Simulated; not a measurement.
Calculated with an electronic-structure code (gas phase, PBE0-D4/def2-TZVP geometries, no zero-point term in ΔE). CCSD(T)/CBS adds triple-zeta CCSD(T) − MP2 to the extrapolated MP2 energy (def2 sets, frozen cores). Functionals use def2-TZVPP. B3LYP here is the variant with VWN-RPA as its local correlation; programs differ in this. For Ga outer-core shells are correlated without core-valence functions, which leaves a few kJ/mol of doubt a bond. Scalar relativity is left out up to krypton. One conformer a species, not always the lowest.

`[OH][Ga]([F])[CH2][SiH3]` + `O[Si](O)(Cl)Cl` → `O[Si]([SiH3])(Cl)Cl` + `O[CH2][Ga]([OH])[F]`  (redistribution)

(1) Is it downhill or uphill in electronic energy at CCSD(T)/CBS, and by how much? (Best estimate.)

(2) What do these levels give: r2SCAN-D4, B3LYP-D4, ωB97X-V, ωB97M-V, B2PLYP, PBE, r2SCAN, PBE0, B3LYP, HF/def2-TZVPP, HF/def2-QZVPP, SCS-MP2/def2-QZVPP? (Estimate.)

Largest T1 diagnostic among the species: 0.014.

## Answers

(1) The program gave: Uphill: ΔE = +57.3 kcal/mol.

(2) The calculation gave: r2SCAN-D4 54.8, B3LYP-D4 52.8, ωB97X-V 54.1, ωB97M-V 56.5, B2PLYP 55.8, PBE 47.8, r2SCAN 54.8, PBE0 51.9, B3LYP 52.5, HF/def2-TZVPP 59.9, HF/def2-QZVPP 60.4, SCS-MP2/def2-QZVPP 59.3 kcal/mol.

From PBE to PBE0 (25 % exact exchange), in def2-TZVPP and without D4, ΔE moves by +4.1 kcal/mol.

Wall-clock times of runs on species here (7 to 11 atoms): PBE0-D4/def2-TZVPP single point (4 runs), 2 to 3.9 s each; B97M-V/def2-TZVPP single point (2 runs), 5.5 s each; MP2/def2-QZVPP single point (4 runs), 9.5 to 28 s each; CCSD(T)/def2-TZVPP single point (4 runs), 59 s to 5.1 min each. They ran on 4 threads of Arm Neoverse V2 or Intel Xeon at 2.6 GHz. The hosts were shared, and the program was a development build.
